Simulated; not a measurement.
Calculated with an electronic-structure code (gas phase, PBE0-D4/def2-TZVP geometries, no zero-point term in ΔE). CBS: MP2 limit from def2 TZ/QZ plus the TZ coupled-cluster correction, frozen cores. This one scheme is used for every species. DFT in def2-TZVPP. B3LYP here is the variant with VWN-RPA as its local correlation; programs differ in this. Scalar relativity is left out up to krypton. One conformer a species, not always the lowest.

Consider the hydrogenolysis of a Zn–Cl bond: `[SiH3][N]([SiH3])[Zn][Cl]` + H₂ → `[SiH3][N]([SiH3])[ZnH]` + HCl.

Task: Is it downhill or uphill in electronic energy at CCSD(T)/CBS, and by how much? (Best estimate.)

Result: the program gave: Uphill: ΔE = +110.9 kJ/mol.

Task: What do these levels give: PBE-D4, B3LYP-D4, r2SCAN0-D4, CAM-B3LYP-D4, ωB97X-V, BLYP, LC-ωPBE, CCSD(T)/def2-SVP, MP2/def2-TZVPP, CCSD/def2-TZVPP, HF/def2-QZVPP, CCSD/CBS(def2)? (Best estimate.)

Result: Computed: PBE-D4 95.2, B3LYP-D4 99.9, r2SCAN0-D4 106.3, CAM-B3LYP-D4 98.4, ωB97X-V 103.0, BLYP 92.6, LC-ωPBE 97.7, CCSD(T)/def2-SVP 94.1, MP2/def2-TZVPP 107.0, CCSD/def2-TZVPP 99.6, HF/def2-QZVPP 114.8, CCSD/CBS(def2) 110.2 kJ/mol.

Largest T1 diagnostic among the species: 0.015.

From BLYP to BHLYP (50 % exact exchange), in def2-TZVPP and without D4, ΔE moves by +10.5 kJ/mol. In def2-TZVPP, CCSD(T) changes the Hartree–Fock value by −11.4 kJ/mol (the triples alone add +0.6 kJ/mol) and MP2 by −4.7 kJ/mol. Leaving LDA and LC-ωPBE aside and taking each functional with its dispersion term where it has one, the values, not all of them listed here, spread over 14.4 kJ/mol, from B97M-V to BHLYP-D4. LDA lies −6.1 kJ/mol from PBE without D4.

Wall-clock times of runs on species here (2 to 11 atoms): CCSD(T)/def2-SVP single point (2 runs), 0.1 s each on 2 threads; PBE0-D4/def2-TZVPP single point (4 runs), 0.05 to 6.5 s each on 2 to 4 threads; LC-wPBE/def2-TZVPP single point (2 runs), 3.4 to 4.9 s each on 4 threads; PBE0-D4/def2-TZVP vibrational analysis (4 runs), 0.15 s to 3.1 min each on 2 to 4 threads. They ran on Arm Neoverse V2 or Intel Xeon Platinum 8375C (where recorded). Some hosts were shared, and the program was a development build.
